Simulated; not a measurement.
Ionisation ladder of seaborgium, from Sg2+ to Sg8+. Each ion is in the ground configuration listed by NIST, and IE = E(next ion) - E(this ion). All-electron calculation, scalar-relativistic Kohn-Sham, PBE, spin-polarised, spherical densities, point nucleus; open shells are filled with parallel spins first (spin-orbit coupling, left out, can overturn this in heavy ions). Program: a radial shooting solver on a logarithmic mesh with Libxc functionals.

Sg2+: configuration [Rn] 5f14 6d3 7s1; E (hartree) -40533.3878; IE, Delta-SCF (eV) 26.733; -e(HOMO) (eV) 21.127; HOMO 6d up; <r> HOMO (bohr) 2.05; IE, NIST (eV) 25.8; kind semi-emp.; error (eV) +0.933
Sg3+: configuration [Rn] 5f14 6d3; E (hartree) -40532.4054; IE, Delta-SCF (eV) 35.393; -e(HOMO) (eV) 30.032; HOMO 6d up; <r> HOMO (bohr) 1.97; IE, NIST (eV) 35.5; kind semi-emp.; error (eV) -0.107
Sg4+: configuration [Rn] 5f14 6d2; E (hartree) -40531.1047; IE, Delta-SCF (eV) 46.594; -e(HOMO) (eV) 40.903; HOMO 6d up; <r> HOMO (bohr) 1.88; IE, NIST (eV) 47.2; kind semi-emp.; error (eV) -0.606
Sg5+: configuration [Rn] 5f14 6d1; E (hartree) -40529.3924; IE, Delta-SCF (eV) 58.384; -e(HOMO) (eV) 52.427; HOMO 6d up; <r> HOMO (bohr) 1.81; IE, NIST (eV) 59.3; kind semi-emp.; error (eV) -0.916
Sg6+: configuration [Rn] 5f14; E (hartree) -40527.2469; IE, Delta-SCF (eV) 109.68; -e(HOMO) (eV) 98.959; HOMO 5f; <r> HOMO (bohr) 0.850; IE, NIST (eV) 109; kind theory; error (eV) +0.7
Sg7+: configuration [Rn] 5f13; E (hartree) -40523.2163; IE, Delta-SCF (eV) 131.64; -e(HOMO) (eV) 120.47; HOMO 5f down; <r> HOMO (bohr) 0.833; IE, NIST (eV) 122; kind theory; error (eV) +9.6
Sg8+: configuration [Rn] 5f12; E (hartree) -40518.3785; IE, Delta-SCF (eV) 154.48; -e(HOMO) (eV) 142.89; HOMO 5f down; <r> HOMO (bohr) 0.817; IE, NIST (eV) 152; kind theory; error (eV) +2.5

Reference values: NIST Atomic Spectra Database (exp. = measured, semi-emp. = semi-empirical, theory = theoretical value adopted there). The ionisation energy per charge of the ion left behind rises most, in proportion, at Sg6+ ([Rn] 5f14), from 9.731 to 15.668 eV. Against the entries that are not theoretical the mean signed error is +0.1 % and the largest +3.6 %. Open shells are spherical and high-spin; term and fine-structure splittings are not resolved. Spin-orbit splitting is averaged out at the scalar-relativistic level.

Timing: 8 timed runs behind this took 0.36 to 3 s of wall time each (median 0.39 s), on one thread (processor not recorded).
